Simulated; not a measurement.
Ni+, 27 electrons, occupied as [Ar] 3d9.

Method: non-relativistic Kohn-Sham, LDA (Slater exchange, Perdew-Wang correlation), spin-unpolarised, spherical densities, point nucleus; computed with a radial shooting solver on a logarithmic mesh with Libxc functionals.

Energy parts (hartree):
total: -1505.35052
kinetic: 1503.65964
electron-nucleus: -3592.25720
Hartree: 643.53575
exchange-correlation: -60.28871

Orbitals (lengths in bohr, moments of r in powers of bohr; <r^-3> diverges for s and p1/2; r(max) is where P^2 peaks; r(90%) holds 90 % of the orbital's charge):
| orbital | occ. | eigenvalue (hartree) | <r^-3> | <1/r> | r(90%) | r(max) |
|---|---|---|---|---|---|---|
| 1s | 2 | -297.9865 | - | 27.47 | 0.0978 | 0.03620 |
| 2s | 2 | -35.39697 | - | 5.938 | 0.385 | 0.2080 |
| 2p | 6 | -30.95605 | 597.1 | 5.905 | 0.354 | 0.1661 |
| 3s | 2 | -4.06579 | - | 1.875 | 1.14 | 0.6492 |
| 3p | 6 | -2.71431 | 74.78 | 1.746 | 1.23 | 0.6518 |
| 3d | 9 | -0.49187 | 6.530 | 1.314 | 1.92 | 0.6337 |

The highest occupied level is 3d at -13.384 eV. The electron density at the nucleus is 1.488e+04 e/bohr^3. Summed over all electrons, <r^2> = 20.30 bohr^2, which gives a Langevin (diamagnetic) susceptibility term of -16.1 x 10^-6 cm^3/mol. Virial ratio -V/T = 2.00112.

Cost: the calculation behind this needed 0.07 s on one thread (processor not recorded).
